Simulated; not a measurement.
The aim was a calculation of C2H6N, doublet, geometry from GFN2-xTB with SVWN5/def2-SVP.

The input:
Input:
```yaml
crystal:
  periodic: [false, false, false]
  atoms:
    - {symbol: C, position_ang: [1.23129600, -0.25669769, -0.09655273]}
    - {symbol: C, position_ang: [-0.05799116, 0.17393746, 0.49940779]}
    - {symbol: N, position_ang: [-1.20100732, 0.14966202, -0.31016964]}
    - {symbol: H, position_ang: [1.64723200, 0.48863493, -0.78864494]}
    - {symbol: H, position_ang: [1.96813276, -0.42204686, 0.68733552]}
    - {symbol: H, position_ang: [1.10338449, -1.18365188, -0.65721155]}
    - {symbol: H, position_ang: [-0.05524989, 0.94758192, 1.24931036]}
    - {symbol: H, position_ang: [-2.06668125, 0.26362547, 0.19896649]}
    - {symbol: H, position_ang: [-1.22959588, -0.64521633, -0.93569883]}
basis:
  gaussian:
    orbitals: def2-SVP
hamiltonian:
  xc: {name: SVWNN5}
magnetization: {spin_polarized: true, initial_magnetization: 1}
```

It wrote (shortened):

```
Error: YAML parse error: error: line 17 column 7: hamiltonian.xc: no functional is named "SVWNN5"; the names, which are not case-sensitive, are SVWN5, SPW92, PBE, PBE0, PBEsol, revPBE, revPBE0, RPBE, rPW86-PBE, HSE06, wPBEh, LC-wPBE, HISS, HF, BLYP, B3LYP, B3LYP5, BHLYP, CAM-B3LYP, r2SCAN, r2SCANh, r2SCAN0, r2SCAN50, B97, wB97, wB97X, wB97X-V, B97M-V, wB97M-V, B2PLYP, B2GP-PLYP, PBE0-DH, PBE-QIDH
  --> <input>:17:7
   |
15 |     orbitals: def2-SVP
16 | hamiltonian:
17 |   xc: {name: SVWNN5}
   |       ^ hamiltonian.xc: no functional is named "SVWNN5"; the names, which are not case-sensitive, are SVWN5, SPW92, PBE, PBE0, PBEsol, revPBE, revPBE0, RPBE, rPW86-PBE, HSE06, wPBEh, LC-wPBE, HISS, HF, BLYP, B3LYP, B3LYP5, BHLYP, CAM-B3LYP, r2SCAN, r2SCANh, r2SCAN0, r2SCAN50, B97, wB97, wB97X, wB97X-V, B97M-V, wB97M-V, B2PLYP, B2GP-PLYP, PBE0-DH, PBE-QIDH
18 | magnetization: {spin_polarized: true, initial_magnetization: 1}
   |
```

Q: What went wrong, and how is it mended?

A: The functional is misspelt as SVWNN5. The program stops before any SCF cycle: `Error: YAML parse error: error: line 17 column 7: hamiltonian.xc: no functional is named "SVWNN5"; the names, which are not case-sensitive, are SVWN5, SPW92, PBE, PBE0, PBEsol, revPBE, revPBE0, RPBE, rPW86-PBE, HSE06, wPBEh, LC-wPBE, HISS, HF, BLYP, B3LYP, B3L`. Mend: type SVWN5.
Input:
```diff
 hamiltonian:
-  xc: {name: SVWNN5}
+  xc: {name: SVWN5}
 magnetization: {spin_polarized: true, initial_magnetization: 1}
```
The mended run converges to -133.20316 Eh.
